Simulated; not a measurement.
Spin states of [VO]+, started linear. Each multiplicity (1, 3, 5) was relaxed separately from this start (or a copy with other small noise):

```xyz
2

V     -0.0038    -0.0030    -1.0011
O      0.0038     0.0030     1.0011
```

Charge 1. Energies are electronic, without zero-point terms. Only these multiplicities were tried. The multiplicity alone is fixed; the spatial state is the one that the search reached.

Results with PBE/def2-TZVP (unrestricted):

```csv
state,ΔE (kcal/mol),<S²>,point group,bonding,Hessian
broken-symmetry M_S = 0 state,8.3,1.00,C∞v,same bonds,minimum
triplet,0.0,2.04,C∞v,same bonds,minimum
quintet,78.0,6.01,C∞v,same bonds,minimum
```

- broken-symmetry M_S = 0 state: Bond lengths (Å): V1–O2 1.541.
- triplet: Bonds (Å): V1–O2 1.546.
- quintet: Distances (Å): V1–O2 1.821.

broken-symmetry M_S = 0 state: With <S²> = 1.00, this M_S = 0 solution mixes singlet and triplet and is not a pure singlet.
